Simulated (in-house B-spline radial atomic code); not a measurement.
Ionisation energies along the 64-electron series, configuration [Kr] 4d10 4f14 5s2 5p2, as differences of self-consistent energies. Dirac energy differences include first-order Breit, QED and recoil terms. NIST's values go from ground level to ground level; the uncertainty of those that are theory runs from under 0.1 % in few-electron ions to several per cent in heavy many-electron ones. Computed with an all-electron radial atomic-structure program (B-spline basis): Dirac-Hartree-Fock, average of the configuration, finite nuclei.

For ions that NIST doesn't list, the configuration is carried over from the isoelectronic series.

```json
{"ion": "Fm36+", "configuration after": "[Kr] 4d10 4f14 5s2 5p1", "ionisation energy (eV)": "1305.4", "IE/(q+1)² (eV)": "0.95356", "Breit and QED recoil part (eV)": "-1.808", "tabulated value (eV)": "1370", "computed minus tabulated (eV)": "-64.6"}
{"ion": "Md37+", "configuration after": "[Kr] 4d10 4f14 5s2 5p1", "ionisation energy (eV)": "1365.6", "IE/(q+1)² (eV)": "0.94573", "Breit and QED recoil part (eV)": "-1.9186", "tabulated value (eV)": "1430", "computed minus tabulated (eV)": "-64.4"}
{"ion": "No38+", "configuration after": "[Kr] 4d10 4f14 5s2 5p1", "ionisation energy (eV)": "1427.2", "IE/(q+1)² (eV)": "0.93835", "Breit and QED recoil part (eV)": "-2.0341", "tabulated value (eV)": "1500", "computed minus tabulated (eV)": "-72.8"}
{"ion": "Lr39+", "configuration after": "[Kr] 4d10 4f14 5s2 5p1", "ionisation energy (eV)": "?", "IE/(q+1)² (eV)": "?", "Breit and QED recoil part (eV)": "?", "tabulated value (eV)": "?", "computed minus tabulated (eV)": "?"}
{"ion": "Rf40+", "configuration after": "[Kr] 4d10 4f14 5s2 5p1", "ionisation energy (eV)": "1554.6", "IE/(q+1)² (eV)": "0.92481", "Breit and QED recoil part (eV)": "-2.2805", "tabulated value (eV)": "-", "computed minus tabulated (eV)": "-"}
{"ion": "Db41+", "configuration after": "[Kr] 4d10 4f14 5s2 5p1", "ionisation energy (eV)": "1620.4", "IE/(q+1)² (eV)": "0.91859", "Breit and QED recoil part (eV)": "-2.4118", "tabulated value (eV)": "-", "computed minus tabulated (eV)": "-"}
{"ion": "Sg42+", "configuration after": "[Kr] 4d10 4f14 5s2 5p1", "ionisation energy (eV)": "1687.6", "IE/(q+1)² (eV)": "0.91273", "Breit and QED recoil part (eV)": "-2.5487", "tabulated value (eV)": "-", "computed minus tabulated (eV)": "-"}
{"ion": "Bh43+", "configuration after": "[Kr] 4d10 4f14 5s2 5p1", "ionisation energy (eV)": "1756.3", "IE/(q+1)² (eV)": "0.90718", "Breit and QED recoil part (eV)": "-2.6915", "tabulated value (eV)": "-", "computed minus tabulated (eV)": "-"}
{"ion": "Hs44+", "configuration after": "[Kr] 4d10 4f14 5s2 5p1", "ionisation energy (eV)": "?", "IE/(q+1)² (eV)": "?", "Breit and QED recoil part (eV)": "?", "tabulated value (eV)": "-", "computed minus tabulated (eV)": "-"}
{"ion": "Mt45+", "configuration after": "[Kr] 4d10 4f14 5s2 5p1", "ionisation energy (eV)": "1898.0", "IE/(q+1)² (eV)": "0.89699", "Breit and QED recoil part (eV)": "-2.9956", "tabulated value (eV)": "-", "computed minus tabulated (eV)": "-"}
{"ion": "Ds46+", "configuration after": "[Kr] 4d10 4f14 5s2 5p1", "ionisation energy (eV)": "?", "IE/(q+1)² (eV)": "?", "Breit and QED recoil part (eV)": "?", "tabulated value (eV)": "-", "computed minus tabulated (eV)": "-"}
{"ion": "Rg47+", "configuration after": "[Kr] 4d10 4f14 5s2 5p1", "ionisation energy (eV)": "2045.7", "IE/(q+1)² (eV)": "0.8879", "Breit and QED recoil part (eV)": "-3.3258", "tabulated value (eV)": "-", "computed minus tabulated (eV)": "-"}
{"ion": "Cn48+", "configuration after": "[Kr] 4d10 4f14 5s2 5p1", "ionisation energy (eV)": "2121.8", "IE/(q+1)² (eV)": "0.88373", "Breit and QED recoil part (eV)": "-3.501", "tabulated value (eV)": "-", "computed minus tabulated (eV)": "-"}
{"ion": "Fl50+", "configuration after": "[Kr] 4d10 4f14 5s2 5p1", "ionisation energy (eV)": "2278.8", "IE/(q+1)² (eV)": "0.87611", "Breit and QED recoil part (eV)": "-3.8727", "tabulated value (eV)": "-", "computed minus tabulated (eV)": "-"}
{"ion": "Mc51+", "configuration after": "[Kr] 4d10 4f14 5s2 5p1", "ionisation energy (eV)": "2359.6", "IE/(q+1)² (eV)": "0.87264", "Breit and QED recoil part (eV)": "-4.0695", "tabulated value (eV)": "-", "computed minus tabulated (eV)": "-"}
{"ion": "Lv52+", "configuration after": "[Kr] 4d10 4f14 5s2 5p1", "ionisation energy (eV)": "2442.1", "IE/(q+1)² (eV)": "0.86938", "Breit and QED recoil part (eV)": "-4.2738", "tabulated value (eV)": "-", "computed minus tabulated (eV)": "-"}
{"ion": "Ts53+", "configuration after": "[Kr] 4d10 4f14 5s2 5p1", "ionisation energy (eV)": "2526.2", "IE/(q+1)² (eV)": "0.86632", "Breit and QED recoil part (eV)": "-4.4857", "tabulated value (eV)": "-", "computed minus tabulated (eV)": "-"}
{"ion": "Og54+", "configuration after": "[Kr] 4d10 4f14 5s2 5p1", "ionisation energy (eV)": "2612.0", "IE/(q+1)² (eV)": "0.86347", "Breit and QED recoil part (eV)": "-4.7055", "tabulated value (eV)": "-", "computed minus tabulated (eV)": "-"}
```

Problem. Fill in the row of Lr39+.

Solution. ionisation energy (eV): 1490.2; IE/(q+1)² (eV): 0.93138; Breit and QED recoil part (eV): -2.1547; tabulated value (eV): 1570; computed minus tabulated (eV): -79.8.

Problem. Fill in the row of Hs44+.

Solution. ionisation energy (eV): 1826.4; IE/(q+1)² (eV): 0.90194; Breit and QED recoil part (eV): -2.8404.

Problem. Fill in the row of Ds46+.

Solution. ionisation energy (eV): 1971.1; IE/(q+1)² (eV): 0.89231; Breit and QED recoil part (eV): -3.1573.

Where a p, d or f electron is removed, the computed value is a mean over both j, so it misses the tabulated one by a part of the spin-orbit splitting; averaging over terms and missing correlation add to the gap, relatively most at low charge.

Timing: 36 timed runs behind this took 0.6 to 1.7 s of wall time each (median 1.1 s), on one thread (processor not recorded).
